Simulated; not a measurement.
Computed with an electronic-structure code on PBE0-D4/def2-TZVP structures; ΔE is electronic, products minus reactants. CBS: MP2 limit from def2 TZ/QZ plus the TZ coupled-cluster correction, frozen cores. DFT in def2-TZVPP. For Ge outer-core shells are correlated without core-valence functions, which leaves a few kJ/mol of doubt a bond. Scalar relativity is left out up to krypton. One conformer a species, not always the lowest.

Reaction (formal exchange of groups at a Ge–O bond): `[OH][GeH]1[CH2][SiH2]1` + `CCC(C)O` → `[CH2]1[SiH2][GeH2]1` + `CC(O)CCO`

`[OH][GeH]1[CH2][SiH2]1`:

Z-matrix (Å, degrees):
```
Ge
C 1 1.983
Si 1 2.303 2 51.8
O 1 1.784 2 111.2 3 -112.3
H 1 1.533 2 117.5 3 118.0
H 2 1.088 1 114.4 3 111.6
H 2 1.087 1 117.8 3 -113.8
H 3 1.482 1 120.9 2 -103.0
H 3 1.483 1 121.7 2 103.3
H 4 0.959 1 111.6 2 126.7
```

`CCC(C)O`:

```xyz
15

C    -0.632    0.555   -1.733
C    -0.376    0.706   -0.243
C     0.448   -0.427    0.352
C     0.691   -0.236    1.831
O    -0.198   -1.682    0.207
H    -1.171    1.417   -2.132
H     0.305    0.465   -2.290
H    -1.243   -0.325   -1.952
H    -1.326    0.762    0.298
H     0.153    1.647   -0.057
H     1.420   -0.456   -0.167
H    -0.261   -0.210    2.368
H     1.222    0.699    2.019
H     1.284   -1.060    2.230
H    -0.315   -1.856   -0.730
```

`[CH2]1[SiH2][GeH2]1`:

Z-matrix (Å, degrees):
```
C
Ge 1 2.007
Si 1 1.880 2 72.4
H 1 1.087 2 115.8 3 113.1
H 1 1.087 2 115.8 3 -113.1
H 2 1.529 1 114.5 3 -112.7
H 2 1.529 1 114.5 3 112.8
H 3 1.482 1 117.1 2 110.7
H 3 1.482 1 117.1 2 -110.7
```

`CC(O)CCO`:

```xyz
16

C    -0.279    0.315    2.094
C     0.167   -0.291    0.784
O     1.553   -0.044    0.658
C    -0.613    0.266   -0.401
C    -0.280   -0.401   -1.722
O     1.082   -0.245   -2.106
H    -0.149    1.400    2.073
H     0.321   -0.083    2.913
H    -1.330    0.091    2.292
H    -0.012   -1.380    0.821
H     1.799   -0.278   -0.246
H    -0.430    1.346   -0.469
H    -1.685    0.136   -0.218
H    -0.434   -1.481   -1.646
H    -0.942   -0.033   -2.515
H     1.231    0.683   -2.311
```

```
                 species  PBE0 energy (Eh)
`[OH][GeH]1[CH2][SiH2]1`       -2482.96023
               `CCC(C)O`        -233.48677
   `[CH2]1[SiH2][GeH2]1`       -2407.75400
              `CC(O)CCO`        -308.66221
```

(1) Work out ΔE.

Largest T1 diagnostic among the species: 0.012.

Results:

(1) ΔE = (-2407.75400) + (-308.66221) − (-2482.96023) − (-233.48677) = 0.03079 Eh = +0.84 eV. CCSD(T)/CBS gives +0.90 eV.

Wall-clock times of runs on species here (9 to 16 atoms): PBE0-D4/def2-TZVPP single point (4 runs), 1.8 to 11 s each on 2 to 4 threads, plus one NVIDIA H100 GPU for one of the runs; PBE0-D4/def2-TZVP relaxation (4 runs), 11 to 30 s each on 2 to 4 threads, plus one NVIDIA H100 GPU for one of the runs; CCSD(T)/def2-TZVPP single point (4 runs), 12 s to 2.8 min each on 2 to 4 threads, plus one NVIDIA H100 GPU for one of the runs; PBE0-D4/def2-TZVP vibrational analysis (2 runs), 2 to 2.1 min each on 4 threads. They ran on AMD EPYC 7R13 or Intel Xeon 6975P-C (where recorded). Some hosts and some GPUs were shared with other jobs. The program was a development build.
